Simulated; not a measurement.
Consider the substitution at a C–S bond: `C[S][In]([Cl])[Cl]` + `N[SiH](O)S` → `CS[SiH](N)O` + `[SH][In]([Cl])[Cl]`.

Calculated with an electronic-structure code (gas phase, PBE0-D4/def2-TZVP geometries, no zero-point term in ΔE). CCSD(T)/CBS is the MP2 limit (def2-TZVPP, def2-QZVPP) plus CCSD(T) − MP2 in def2-TZVPP, frozen cores. Elements past krypton have def2 core potentials. For In outer-core shells are correlated without core-valence functions, which leaves a few kJ/mol of doubt a bond. Each species was taken in one conformer, which may not be the lowest.

| level | ΔE (eV) |
| --- | --- |
| CCSD(T)/def2-TZVPP | -0.02 |
| CCSD/CBS(def2) | -0.01 |

(1) What does CCSD(T)/CBS give? (Estimate.)

Largest T1 diagnostic among the species: 0.013.

Answers

(1) The program gave: -0.01 eV. The listed levels differ from it by -0.01, 0.00 eV.

CCSD(T)/CBS has its own doubt, a few kJ/mol and more with outer-core shells, so smaller differences from it don't rank the levels.

Wall times of runs on species here: CCSD(T)/def2-TZVPP single point (4 runs), 90 s to 4 min each. They ran on 2 to 4 threads of Arm Neoverse V1 or Arm Neoverse V2 (where recorded). Some shared hosts; development build.
